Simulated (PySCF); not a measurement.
Task: Give a PBE0-D3(BJ)/def2-SVP geometry of InChI=1S/C3H7BO2/c5-4(6)3-1-2-3/h3,5-6H,1-2H2.

Result: 
```xyz
13
C3H7BO2 angstrom
O      2.1322    1.1127   -0.5482
B      1.0982    0.2185   -0.4832
O      1.1857   -0.9085   -1.2435
C     -0.1667    0.4289    0.4057
C     -1.5126   -0.0240   -0.1276
C     -0.8735   -0.7843    0.9762
H      1.9960    1.8778    0.0166
H      2.0013   -0.9238   -1.7556
H     -0.1994    1.3230    1.0395
H     -1.5291   -0.4771   -1.1226
H     -2.3818    0.5977    0.1042
H     -1.2965   -0.6959    1.9806
H     -0.4464   -1.7637    0.7451
```

Orientation and origin are arbitrary. Atoms count from 1 in this order. Of the pairs four or more bonds apart, O3···H13 is among the closest relative to their van der Waals radii: 2.71 Å, 100 % of the sum of Bondi's values. The 3-membered ring C4–C5–C6 has internal angles of 58.6° to 60.7°. The C–C distances run from 1.485 Å (C5–C6, drawn single) to 1.517 Å (C4–C5, drawn single), a spread of 0.032 Å. B2 (three-coordinate boron) is planar (angles 123.5°, 118.8° and 117.7°, sum 360.0°, 0.00 Å off the plane of its three neighbours).

Bonds between heavy atoms (Å): O1–B2 1.369, B2–O3 1.362, B2–C4 1.560, C4–C5 1.517, C5–C6 1.485, C4–C6 1.516.

Computed with PBE0-D3(BJ)/def2-SVP geometry optimisation, gas phase (PySCF).

Point group: near Cs, missed by 0.11 Å at most; the miss may be what the optimiser left on a soft mode. Not checked by PBE0-D3(BJ)/def2-SVP frequencies. One conformer, not necessarily the lowest (H–O1–B2–O3 180°, O1–B2–O3–H 0°, O1–B2–C4–C5 143°).

The PBE0-D3(BJ)/def2-SVP geometry optimisation behind this (13 atoms in its input) took 58 s of wall time on one thread of Arm Neoverse N1, with a peak memory of 0.51 GiB. The host was shared with other jobs.
